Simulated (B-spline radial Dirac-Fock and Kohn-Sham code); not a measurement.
# Scattering functions of Am⁶⁹⁺

System: americium as Am⁶⁹⁺ in the configuration 1s2 2s2 2p6 3s2 3p6 3d8.

These are calculated numbers from a B-spline atomic structure program; the model is Dirac-Fock densities. f₀ is the Fourier transform of the spherical electron density, S the Waller-Hartree incoherent function, and s = sin θ/λ.

| s (Å⁻¹) | f₀ | S |
| --- | --- | --- |
| 0 | 26.000 | 0.000 |
| 0.05 | 25.993 | 0.006 |
| 0.1 | 25.974 | 0.023 |
| 0.15 | 25.942 | 0.051 |
| 0.2 | 25.896 | 0.091 |
| 0.25 | 25.838 | 0.142 |
| 0.3 | 25.767 | 0.204 |
| 0.35 | 25.684 | 0.276 |
| 0.4 | 25.588 | 0.360 |
| 0.45 | 25.480 | 0.453 |
| 0.5 | 25.360 | 0.557 |
| 0.6 | 25.086 | 0.795 |
| 0.7 | 24.766 | 1.070 |
| 0.8 | 24.405 | 1.379 |
| 0.9 | 24.004 | 1.719 |
| 1 | 23.567 | 2.088 |
| 1.1 | 23.097 | 2.482 |
| 1.2 | 22.597 | 2.897 |
| 1.4 | 21.522 | 3.779 |
| 1.6 | 20.372 | 4.708 |
| 1.8 | 19.175 | 5.660 |
| 2 | 17.959 | 6.614 |
| 2.5 | 14.991 | 8.907 |
| 3 | 12.350 | 10.959 |
| 3.5 | 10.192 | 12.729 |
| 4 | 8.543 | 14.235 |
| 5 | 6.490 | 16.626 |
| 6 | 5.429 | 18.424 |

f₀ starts at the number of electrons, 26, and has fallen to half at s ≈ 2.88 Å⁻¹. The sum of ⟨r²⟩ over the electrons is 0.3532 bohr².
